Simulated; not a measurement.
Consider the formal exchange of groups at a B–Br bond: `C=NB(F)Br` + `CC(C)=CF` → `C=NB(F)F` + `CC(C)=CBr`.

Program: an electronic-structure code. Geometries: PBE0-D4/def2-TZVP. ΔE: electronic, gas phase. CCSD(T)/CBS is the MP2 limit (def2-TZVPP, def2-QZVPP) plus CCSD(T) − MP2 in def2-TZVPP, frozen cores. DFT in def2-TZVPP. B3LYP here is the variant with VWN-RPA as its local correlation; programs differ in this. For Br outer-core shells are correlated without core-valence functions, which leaves a few kJ/mol of doubt a bond. Scalar relativity is left out up to krypton. One conformer a species, not always the lowest.

`C=NB(F)Br`:

```xyz
7

C     0.050   -1.340   -0.040
N     0.336   -0.133    0.030
B     0.040    1.203    0.178
F     0.148    1.813    1.349
Br   -0.422    2.258   -1.368
H     0.821   -2.089   -0.240
H    -0.973   -1.712    0.091
```

`CC(C)=CF`:

```xyz
12

C     0.343   -0.742    1.139
C     0.029   -0.076   -0.160
C    -0.559    1.296   -0.111
C     0.252   -0.652   -1.330
F     0.778   -1.883   -1.443
H     0.766   -1.735    0.996
H    -0.560   -0.834    1.750
H     1.054   -0.141    1.715
H    -1.504    1.294    0.442
H    -0.751    1.694   -1.109
H     0.111    1.988    0.408
H     0.040   -0.208   -2.296
```

`C=NB(F)F`:

```xyz
7

C    -0.289    1.100   -0.580
N     0.204    0.329    0.267
B     0.313   -1.026    0.607
F    -0.546   -1.591    1.442
F     1.344   -1.751    0.197
H    -0.883    0.756   -1.436
H    -0.143    2.181   -0.497
```

`CC(C)=CBr`:

Z-matrix (Å, degrees):
```
C
C 1 1.490
H 1 1.095 2 110.2
H 1 1.095 2 110.2 3 117.5
H 1 1.089 2 112.3 3 -121.3
C 2 1.498 1 116.1 3 -58.5
C 2 1.328 1 125.0 3 121.5
H 6 1.090 2 112.2 1 -180.0
H 6 1.095 2 110.5 1 -59.0
H 6 1.095 2 110.5 1 59.0
Br 7 1.885 2 125.1 1 -0.0
H 7 1.081 2 122.9 1 180.0
```

| level | ΔE (kJ/mol) | difference from CCSD(T)/CBS |
| --- | --- | --- |
| PBE-D4 | -77.9 | 15.2 |
| r2SCAN-D4 | -83.1 | 10.0 |
| PBE0-D4 | -82.6 | 10.5 |
| B3LYP-D4 | -85.8 | 7.3 |
| ωB97X-V | -84.0 | 9.1 |
| ωB97M-V | -86.1 | 7.0 |
| B2PLYP | -90.4 | 2.7 |
| r2SCAN | -82.7 | 10.4 |
| PBE0 | -81.4 | 11.7 |
| HF/def2-TZVPP | -92.6 | 0.5 |
| SCS-MP2/def2-TZVPP | -98.2 | -5.1 |
| CCSD/def2-TZVPP | -95.0 | -1.9 |
| CCSD(T)/def2-TZVPP | -94.7 | -1.6 |
| MP2/def2-QZVPP | -99.5 | -6.4 |
| SCS-MP2/def2-QZVPP | -97.9 | -4.8 |
| CCSD/CBS(def2) | -93.3 | -0.2 |
| CCSD(T)/CBS | -93.1 | 0 |

Largest T1 diagnostic among the species: 0.013.

From PBE to PBE0 (25 % exact exchange), in def2-TZVPP and without D4, ΔE moves by −4.8 kJ/mol.

CCSD(T)/CBS has its own doubt, a few kJ/mol and more with outer-core shells, so smaller differences from it don't rank the levels.

Wall-clock times of runs on species here (7 to 12 atoms): PBE-D4/def2-TZVPP single point (4 runs), 1.6 to 6 s each; B3LYP-D4/def2-TZVPP single point (4 runs), 2.7 to 14 s each; wB97X-V/def2-TZVPP single point (4 runs), 4.1 to 22 s each; wB97M-V/def2-TZVPP single point (4 runs), 6 to 33 s each; PBE0-D4/def2-TZVP relaxation (4 runs), 13 to 61 s each; CCSD(T)/def2-TZVPP single point (4 runs), 71 s to 7.5 min each. They ran on 2 to 4 threads of various Arm Neoverse and Intel Xeon processors. The hosts were shared, so the times are rough. The program was a development build.
